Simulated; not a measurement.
Task: Coulomb parameter of the 5d shell of the gold ion Au2+ in the model configuration [Xe] 4f14 5d7 6p2, as a second difference U = [E(n + 0.5) + E(n - 0.5) - 2 E(n)] / (0.5)^2 with all orbitals relaxed. "Bare": the charge of the atom changes with n. "Screened": the 6p shell takes up the change at fixed total charge, which measures U(5d,5d) + U(6p,6p) - 2 U(5d,6p). All-electron calculation, scalar-relativistic Kohn-Sham, BLYP, spin-unpolarised, spherical densities, finite nucleus; Fermi nuclear charge, rms radius 5.4371 fm. Program: a radial shooting solver on a logarithmic mesh with Libxc functionals. Estimate both.

Result: U(bare) = 13.028 eV, U(screened by 6p) = 2.666 eV, against the Slater integral F0(5d,5d) = 17.371 eV with frozen orbitals.

Run times: 5 timed runs behind this took 0.14 to 0.15 s of wall time each (median 0.15 s), on one thread (processor not recorded).
